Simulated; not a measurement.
Values are calculated unless marked as measured or tabulated.
Species: Lv II. Configuration: [Rn] 5f14 6d10 7p(up 2, down 2) 7s(up 0.5, down 0.5) (fractional occupations, a model configuration).

Code: a radial shooting solver on a logarithmic mesh with Libxc functionals. Model: scalar-relativistic Kohn-Sham, r2SCAN, spin-polarised, spherical densities, finite nucleus; meta-GGA in the generalised Kohn-Sham scheme; Fermi nuclear charge, rms radius 6.12 fm (estimated from 0.836 A^(1/3) + 0.57 fm).

Energy parts (hartree):
| part | energy |
|---|---|
| total | -51651.0518 |
| kinetic | 70732.1160 |
| electron-nucleus | -139717.3642 |
| Hartree | 18063.5689 |
| exchange-correlation | -729.3725 |

Orbitals (lengths in bohr, moments of r in powers of bohr; <r^-3> diverges for s and p1/2; r(max) is where P^2 peaks):
| orbital | occ. | eigenvalue (hartree) | <1/r> | <r^-3> | r(max) | <r^2> |
|---|---|---|---|---|---|---|
| 1s | 2 | -7798.758 | 206.4 | - | 0.004745 | 0.0001233 |
| 2s | 2 | -1619.419 | 48.70 | - | 0.03185 | 0.001783 |
| 2p | 6 | -1182.886 | 32.97 | 138400 | 0.03032 | 0.001944 |
| 3s | 2 | -439.2505 | 17.14 | - | 0.09299 | 0.01171 |
| 3p | 6 | -323.1987 | 12.94 | 37080 | 0.1029 | 0.01455 |
| 3d | 10 | -257.9100 | 11.53 | 3061 | 0.08575 | 0.01255 |
| 4s | 2 | -128.7293 | 7.450 | - | 0.2066 | 0.05222 |
| 4p | 6 | -91.19800 | 5.914 | 10960 | 0.2345 | 0.06784 |
| 4d | 10 | -66.30496 | 5.261 | 858.1 | 0.2377 | 0.07345 |
| 4f | 14 | -43.93765 | 4.880 | 200.8 | 0.2000 | 0.06586 |
| 5s | 2 | -35.18825 | 3.524 | - | 0.4110 | 0.2000 |
| 5p | 6 | -22.67247 | 2.837 | 3182 | 0.4752 | 0.2727 |
| 5d | 10 | -13.45190 | 2.434 | 224.5 | 0.5210 | 0.3458 |
| 5f | 14 | -5.07774 | 2.021 | 40.61 | 0.5652 | 0.4730 |
| 6s | 2 | -7.49201 | 1.646 | - | 0.8019 | 0.7932 |
| 6p | 6 | -3.92612 | 1.261 | 702.5 | 0.9745 | 1.234 |
| 6d | 10 | -1.36691 | 0.9313 | 34.14 | 1.210 | 2.199 |
| 7s | 1 | -1.15069 | 0.6740 | - | 1.728 | 4.164 |
| 7p | 4 | -0.48213 | 0.4547 | 83.21 | 2.394 | 8.561 |

The highest occupied level is 7p at -13.119 eV. The density falls to 0.001 e/bohr^3 at r = 4.59 bohr.

Run time: the run behind this took 0.44 s of wall time on one thread (processor not recorded).
